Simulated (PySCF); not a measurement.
C₃H₃BrF₂, SMILES FC(F)/C=C\Br. Heavy atoms are numbered as in [F:1][CH:2]([F:3])/[CH:4]=[CH:5]\[Br:6]. Hydrogens are named by the atom that carries them.

Geometry: B3LYP-D3(BJ)/def2-SVP. The structure was generated by enumeration; whether it is a known compound was not checked. The values are those of a single conformer.

The numbers are results of r2SCAN/def2-TZVP (PySCF), not measurements.

ESP charges are fitted to the potential on shells at 1.4 to 2.0 van der Waals radii. Atomic charges (e), one atom of each kind:

```tsv
atom	Löwdin	meta-Löwdin	ESP fit	IAO	Mulliken
F1	0.15	-0.29	-0.22	-0.30	[?]
C2 (CH)	-0.46	0.46	0.42	0.45	0.33
C4 (CH)	-0.19	-0.16	-0.16	-0.19	-0.19
C5 (CH)	-0.39	-0.12	-0.28	-0.19	-0.07
Br6	0.32	-0.02	-0.01	0.03	-0.05
H on C2	0.12	0.12	0.07	0.15	[?]
H on C4	0.16	0.15	0.18	0.18	[?]
H on C5	0.14	0.15	0.23	0.18	[?]
```

Problem. Some entries are withheld; supply them. (An estimate is asked for; the answer gives what the named calculation found.)

Solution. 
- F1, Mulliken: -0.20
- H on C2, Mulliken: 0.08
- H on C4, Mulliken: 0.14
- H on C5, Mulliken: 0.16

Problem. Give the Mayer and Wiberg (Löwdin basis) orders of the bonds. (The exact figures need the calculation; the answer reports its results.)

Solution. 
```
bond    Mayer  Wiberg
------  -----  ------
F1–C2    1.05    1.71
C2–F3    1.05    1.71
C2–C4    0.98    1.21
C4–C5    1.89    2.10
C5–Br6   1.09    1.64
```
